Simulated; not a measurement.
Species: Es79+. Configuration: [Ar] 3d2 (the NIST ground configuration). Method: Dirac Kohn-Sham, exchange-only PBE, spin-unpolarised, spherical densities, finite nucleus; open shells fill j = l - 1/2 first; Fermi nuclear charge, rms radius 5.85 fm (estimated from 0.836 A^(1/3) + 0.57 fm); computed with a radial shooting solver on a logarithmic mesh with Libxc functionals.

Unscreened Slater integrals over Kohn-Sham orbitals (eV). Large and small components are both included. Empty in this configuration: 3d5/2.

integral,value
"F0(3d3/2,3d3/2)",216.43
"F2(3d3/2,3d3/2)",110.62
"F0(3d3/2,3p3/2)",195.13
"F2(3d3/2,3p3/2)",90.254
"G1(3d3/2,3p3/2)",89.290
"G3(3d3/2,3p3/2)",60.692
"F0(3d3/2,3p1/2)",211.04
"G1(3d3/2,3p1/2)",115.77
"F0(3d3/2,3s1/2)",202.52
"G2(3d3/2,3s1/2)",80.446
"F0(3d3/2,3d5/2)",211.68
"F2(3d3/2,3d5/2)",108.94
"G2(3d3/2,3d5/2)",104.75
"G4(3d3/2,3d5/2)",67.842
"F0(3p3/2,3p3/2)",183.04
"F2(3p3/2,3p3/2)",89.987
"F0(3p3/2,3p1/2)",194.95
"G2(3p3/2,3p1/2)",87.248
"F0(3p3/2,3s1/2)",188.45
"G1(3p3/2,3s1/2)",119.82
"F0(3p3/2,3d5/2)",191.70
"F2(3p3/2,3d5/2)",90.935
"G1(3p3/2,3d5/2)",92.816
"G3(3p3/2,3d5/2)",63.162
"F0(3p1/2,3p1/2)",210.96
"F0(3p1/2,3s1/2)",202.00
"G1(3p1/2,3s1/2)",121.42
"F0(3p1/2,3d5/2)",206.61
"G3(3p1/2,3d5/2)",74.163
"F0(3s1/2,3s1/2)",195.06
"F0(3s1/2,3d5/2)",198.75
"G2(3s1/2,3d5/2)",82.232
"F0(3d5/2,3d5/2)",207.35
"F2(3d5/2,3d5/2)",107.77
"F4(3d5/2,3d5/2)",69.862

Timing: the run behind this took 0.07 s of wall time on one thread (processor not recorded).
